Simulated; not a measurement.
Values are calculated unless marked as measured or tabulated.
All-electron atom: Tb XLI in [Ne] 3s2 3p5 3d7 4p1 (not the ground configuration). Level of theory: scalar-relativistic Kohn-Sham, SCAN, spin-unpolarised, spherical densities, finite nucleus; meta-GGA in the generalised Kohn-Sham scheme; Fermi nuclear charge, rms radius 5.06 fm (a radial shooting solver on a logarithmic mesh with Libxc functionals).

Unscreened Slater integrals over Kohn-Sham orbitals (eV).

\begin{tabular}{lr}
integral & value \\ \hline
F0(4p,4p) & 53.182 \\
F2(4p,4p) & 27.662 \\
F0(4p,3d) & 67.175 \\
F2(4p,3d) & 19.754 \\
G1(4p,3d) & 6.3634 \\
G3(4p,3d) & 6.4806 \\
F0(4p,3p) & 65.903 \\
F2(4p,3p) & 21.185 \\
G0(4p,3p) & 5.7023 \\
G2(4p,3p) & 6.8959 \\
F0(4p,3s) & 65.595 \\
G1(4p,3s) & 5.9296 \\
F0(3d,3d) & 121.35 \\
F2(3d,3d) & 62.330 \\
F4(3d,3d) & 40.221 \\
F0(3d,3p) & 112.94 \\
F2(3d,3p) & 54.414 \\
G1(3d,3p) & 58.759 \\
G3(3d,3p) & 39.095 \\
F0(3d,3s) & 111.89 \\
G2(3d,3s) & 44.979 \\
F0(3p,3p) & 108.01 \\
F2(3p,3p) & 54.283 \\
F0(3p,3s) & 107.00 \\
G1(3p,3s) & 69.758 \\
F0(3s,3s) & 106.26 \\
\end{tabular}

Derived for the open shells (J is the average intra-shell exchange parameter used in DFT+U). 3p: J = F2/5 = 10.86 eV. 3d: Racah B = F2/49 - 5 F4/441 = 0.8160 eV, C = 35 F4/441 = 3.192 eV, C/B = 3.91, F4/F2 = 0.645, J = (F2 + F4)/14 = 7.325 eV. 4p: J = F2/5 = 5.532 eV.

Timing: the calculation behind this took 0.11 s of wall time on one thread (processor not recorded).
